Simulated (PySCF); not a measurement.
Compound: C₂H₅FGeSi.
SMILES: `F[SiH2]C#[C][GeH3]`

The closed-shell SCF was solved with PySCF and density fitting under several settings on one GFN2-xTB geometry (grid level 2 and gas phase unless stated).

```csv
settings,basis functions,SCF cycles,E (Eh),HOMO (eV),LUMO (eV),dipole (D)
PBE0/pcSseg-1,141,12,-2544.7223,-8.34,-0.99,2.05
PBE0/def2-SVPD,165,12,-2544.4903,-8.35,-1.05,2.01
"HF/def2-TZVP, level shift 0.2 Eh",208,14,-2542.4874,-10.97,2.32,2.01
"LDA/pcSseg-1, fitting basis def2-universal-jkfit",141,11,-2539.6463,-7.27,-2.10,2.03
OLYP/def2-SVPD,165,13,-2545.5976,-6.99,-1.71,1.94
KT2/def2-SVPD,165,13,-2558.8213,-7.13,-1.99,1.97
```

Problem. Estimate the row for these settings: revPBE/def2-SVPD, fitting basis def2-qzvpp-jkfit.

Solution. 
```csv
settings,basis functions,SCF cycles,E (Eh),HOMO (eV),LUMO (eV),dipole (D)
"revPBE/def2-SVPD, fitting basis def2-qzvpp-jkfit",165,11,-2544.7897,-7.09,-1.83,1.92
```

Problem. Over all rows, what range does the HOMO–LUMO gap span?

Solution. From 5.14 eV (KT2/def2-SVPD) to 13.29 eV (HF/def2-TZVP, level shift 0.2 Eh). The functional of the narrowest has no exact exchange, that of the widest 100 % exact exchange.

Problem. And the dipole moment?

Solution. From 1.92 D (revPBE/def2-SVPD, fitting basis def2-qzvpp-jkfit) to 2.05 D (PBE0/pcSseg-1); the largest is 1.07 times the smallest, and the median is 2.01 D.

Problem. Compare two rows with the functional PBE0: PBE0/pcSseg-1 and PBE0/def2-SVPD. Which energy is lower, and by how much?

Solution. PBE0/pcSseg-1 (141 functions) lies 0.2320 Eh or 146 kcal/mol below PBE0/def2-SVPD (165 functions). The smaller set gives the lower energy; the two sets aren't nested, so the variational bound doesn't order them by size.

Cycle counts include a coarse-grid stage where the run had one. KT2 was designed for NMR shieldings or shifts; total energies of different functionals aren't comparable.

Time and hardware: 7 timed runs behind this (inputs of 10 atoms) needed 6.7 to 13 s of wall time each (median 10 s), on one thread of AMD EPYC 9R45. For example: LDA/pcSseg-1 NMR shielding, 6.7 s; PBE0/pcSseg-1 NMR shielding, 9.9 s; TDDFT PBE0/def2-SVPD, 10 s; TDDFT revPBE/def2-SVPD, 10 s; OLYP/def2-SVPD indirect spin-spin coupling, 11 s; HF/def2-TZVP NMR shielding, 11 s. Each time covers all that its run computed. The hosts were shared with other jobs.
